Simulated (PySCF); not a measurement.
Correlation energy of Fr⁷⁰⁺ (francium, charge +70)

[Ne] 3s2 3p5, 2P determinant. Computed with PySCF 2.14 in an uncontracted even-tempered set (17 s from 22 bohr⁻², ratio 2.5; 13 p from 29 bohr⁻², ratio 2.5; 4 d from 110 bohr⁻², ratio 2.7; 4 f from 170 bohr⁻², ratio 2.7), with the spin-free X2C one-electron Hamiltonian (Gaussian nucleus). Frozen: 1s2; 15 electrons correlated; the 20 highest virtual orbitals of each spin left out.

```tsv
level	correlation energy (mhartree)
CCSD	-709.72
(T)	-0.53
CCSD(T)	-710.25
```

Diagnostics: T1 = 0.00019, D1 = 0.0008, largest double amplitude 0.012.

Spin-orbit coupling, absent here, splits the open shell strongly.

Cost of the coupled-cluster step: roughly 70 core-seconds, for 15 correlated electrons.

At this charge the one-electron X2C treatment keeps the bare 1/r₁₂, with no two-electron picture change or Breit term. The effect here is smaller than on the frozen 1s shell; and a scalar Hamiltonian misses the large spin-orbit splitting of the p shells, which matters for ns² → np² pairs.
